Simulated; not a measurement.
The lawrencium ion Lr46+, 57 electrons, occupied as [Kr] 4d10 4f11. All-electron calculation, non-relativistic Kohn-Sham, LB94 model potential, spin-polarised, spherical densities, point nucleus; open shells are filled with parallel spins first (spin-orbit coupling, left out, can overturn this in heavy ions); relativity is left out, which matters for an element this heavy. Program: a radial shooting solver on a logarithmic mesh with Libxc functionals.

Normalised radial functions P(r) = r R(r), r in bohr:

r         4f down
0.001208   0.0000
0.00156    0.0000
0.002015   0.0000
0.002603   0.0000
0.003389   0.0000
0.004378   0.0000
0.005656   0.0001
0.007306   0.0002
0.009513   0.0005
0.01229    0.0014
0.01587    0.0036
0.0205     0.0090
0.02649    0.0216
0.03449    0.0515
0.04455    0.1136
0.05755    0.2361
0.07434    0.4551
0.0968     0.8142
0.125      1.2791
0.1615     1.7552
0.2086     2.0458
0.2695     1.9686
0.3509     1.4883
0.4533     0.8471
0.5856     0.3304
0.7564     0.0781
0.985      0.0089
1.272      0.0005
1.644      0.0000

4f down: eigenvalue -2439.6 eV, 0 radial nodes, <r> = 0.268 bohr, 90 % of the charge inside 0.403 bohr.

Cost: the calculation behind this needed 0.26 s of wall time on one thread (processor not recorded).
